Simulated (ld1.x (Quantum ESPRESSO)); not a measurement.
# Logarithmic derivatives: samarium, TM

- Element: Sm (Z = 62)
- Generator: ld1.x (Quantum ESPRESSO) 7.5
- Type: norm-conserving Troullier–Martins (Kleinman–Bylander form)
- Functional: PBE
- Relativity: fully relativistic
- Frozen core: [Kr] 4d10 4f5
- Valence charge: 11
- Reference configuration: 5s2 5p6 5d1 6s1.5 6p0 (charge +0.5)
- Partial waves: 5p (bound): rc 2.20 bohr; 5d (bound): rc 2.75 bohr; 5s (bound): rc 1.35 bohr
- Local potential: the s channel
- Core correction: none

Open shells are filled in proportion to 2j + 1 (rel_dist='average').

Occupied shells without a wave of their own: 6s. They enter only through the test configuration that unscreens the potential.

The phase is arctan(r·u′/u) with u = r·R(r), unwrapped; energies in Ry, scanned from -6 to 5 Ry. A pole is an energy at which the radial function vanishes at the test radius. The pseudo phase is shifted by a multiple of π to meet the all-electron one at the reference energy, and phase errors are pseudo minus all-electron; the curves can meet again beyond the range given. Levels narrower than the energy grid can be missing from the lists of poles.

Task: For each channel, where are the poles, and over which energies does the pseudopotential scatter like the atom?

Result:

```tsv
channel	radius (bohr)	reference energy (Ry)	poles, all-electron	poles, pseudo	unbroken range about the reference energy with phases within 0.05 rad	phase error 1 Ry above the reference energy (rad)
s	3.02	-3.65	-3.60, 2.12	-3.60, 2.03	below -0.2	-0.000
p1/2	3.02	-2.32	-2.21, 3.13	-2.21, 3.13	the whole range	-0.001
p3/2	3.02	-2.04	-1.89, 3.48	-1.89, 3.27	below 0.4	-0.002
d3/2	3.02	-0.42	0.25	0.24	below 2.2	-0.001
d5/2	3.02	-0.40	0.30	0.30	below 2.2	-0.001
```

Note: ghost state, extra bound levels that the all-electron valence spectrum of the same l lacks: p1/2 at -231.3 eV. A true bound ghost makes a file unfit for plane-wave use.

Phases in the d3/2 channel:

| E (Ry) | all-electron | pseudo |
| --- | --- | --- |
| -6.00 | 1.430 | 1.430 |
| -5.48 | 1.423 | 1.423 |
| -4.96 | 1.415 | 1.415 |
| -4.44 | 1.405 | 1.405 |
| -3.92 | 1.392 | 1.392 |
| -3.40 | 1.376 | 1.376 |
| -2.88 | 1.355 | 1.355 |
| -2.36 | 1.325 | 1.325 |
| -1.84 | 1.275 | 1.274 |
| -1.32 | 1.170 | 1.170 |
| -0.80 | 0.765 | 0.764 |
| -0.28 | -1.158 | -1.158 |
| 0.24 | -1.569 | -1.569 |
| 0.76 | -1.705 | -1.706 |
| 1.28 | -1.823 | -1.827 |
| 1.80 | -2.022 | -2.036 |
| 2.32 | -2.659 | -2.744 |
| 2.84 | -3.986 | -4.052 |
| 3.36 | -4.407 | -4.431 |
| 3.88 | -4.550 | -4.564 |
| 4.40 | -4.624 | -4.635 |
| 4.92 | -4.672 | -4.681 |

Cost: the run behind this took 3.6 s of wall time on one thread (processor not recorded).
